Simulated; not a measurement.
Species: Og. Configuration: [Rn] 5f14 6d10 7s2 7p6 (a chosen configuration; the ground configuration is not known).

All-electron calculation, Dirac Kohn-Sham, SOGGA, spin-unpolarised, spherical densities, point nucleus. Program: a radial shooting solver on a logarithmic mesh with Libxc functionals.

Energy parts (Ry):
part                        energy
total                 -110368.8209
kinetic                177525.2042
electron-nucleus      -324586.4548
Hartree                 38250.5302
exchange-correlation    -1558.1005

Orbitals (lengths in bohr, moments of r in powers of bohr; r(90%) holds 90 % of the orbital's charge):
orbital  occ.  eigenvalue (Ry)  r(90%)
1s1/2       2        -16521.72  0.0168
2s1/2       2        -3456.731  0.0583
2p1/2       2        -3347.345  0.0487
2p3/2       4        -2248.367  0.0685
3s1/2       2        -937.2808   0.143
3p1/2       2        -890.4593   0.136
3p3/2       4        -621.6820   0.173
3d3/2       4        -560.5398   0.152
3d5/2       6        -518.7333   0.161
4s1/2       2        -275.8219   0.296
4p1/2       2        -253.9139   0.294
4p3/2       4        -175.9199   0.359
4d3/2       4        -145.8028   0.354
4d5/2       6        -134.2241   0.371
4f5/2       6        -94.87270   0.350
4f7/2       8        -91.40756   0.358
5s1/2       2        -76.31628   0.569
5p1/2       2        -66.53618   0.582
5p3/2       4        -43.28998   0.707
5d3/2       4        -30.24601   0.750
5d5/2       6        -27.15407   0.785
5f5/2       6        -11.49491   0.902
5f7/2       8        -10.77662   0.923
6s1/2       2        -16.36304    1.12
6p1/2       2        -12.62819    1.19
6p3/2       4         -7.06967    1.49
6d3/2       4         -2.85814    1.83
6d5/2       6         -2.34828    1.96
7s1/2       2         -2.03775    2.55
7p1/2       2         -1.07963    3.04
7p3/2       4         -0.39739    4.43

The highest occupied level is 7p3/2 at -5.407 eV. Summed over all electrons, <r^2> = 98.56 bohr^2, which gives a Langevin (diamagnetic) susceptibility term of -78.1 x 10^-6 cm^3/mol.

Time and hardware: the calculation behind this took 0.25 s of wall time on one thread (processor not recorded).
